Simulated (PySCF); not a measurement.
Computed IR spectrum (relative IR intensity) of a molecule C₂H₄N₂OSi. Coordinates come from a PBE-D3(BJ)/def2-SVP optimisation. The values are those of a single conformer. All values below come from PBE-D3(BJ)/def2-SVP in PySCF. Frequencies are harmonic and unscaled.

Lines under 2 % of the strongest are left out, and lines within 2 cm⁻¹ are merged.

ν (cm⁻¹): 131 (vw), 170 (w), 274 (s), 394 (m), 486 (w), 626 (w), 679 (w), 721 (w), 738 (m), 834 (m), 866 (vs), 912 (m), 947 (s), 1227 (w), 1296 (w), 1537 (w), 1628 (m), 2214 (m), 3042 (m), 3064 (w), 3763 (s) (against the strongest line: vs over 80 %, s over 45 %, m over 15 %, w over 4 %, vw less)

Problem. Pick the molecule that these values belong to.
(A) N#C/N=C\[SiH2]O
(B) N#C/N=C/O[SiH3]
(C) N#C/C=N/[SiH2]O
(D) O[Si@H]1C=NC=N1

Solution. D, O[Si@H]1C=NC=N1
